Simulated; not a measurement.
Values are calculated unless marked as measured or tabulated.
The californium ion Cf96+, configuration [He]. Code: a radial shooting solver on a logarithmic mesh with Libxc functionals. Model: scalar-relativistic Kohn-Sham, exchange-only LDA, spin-polarised, spherical densities, point nucleus.

Normalised radial functions P(r) = r R(r), r in bohr:

r             1s
0.001142  3.9243
0.001429  4.4626
0.001773  5.0181
0.0022    5.5972
0.002753  6.2021
0.003417  6.7603
0.00424   7.2549
0.005305  7.6477
0.006584  7.8514
0.008171  7.8222
0.01022   7.4907
0.01269   6.8525
0.01575   5.9166
0.0197    4.7092
0.02445   3.4496
0.03035   2.2607
0.03796   1.2599
0.04712   0.6015

1s: eigenvalue -150789 eV, 0 radial nodes, <r> = 0.0123 bohr, 90 % of the charge inside 0.0230 bohr.

Run time: the run behind this took 0.04 s (wall time) on one thread (processor not recorded).
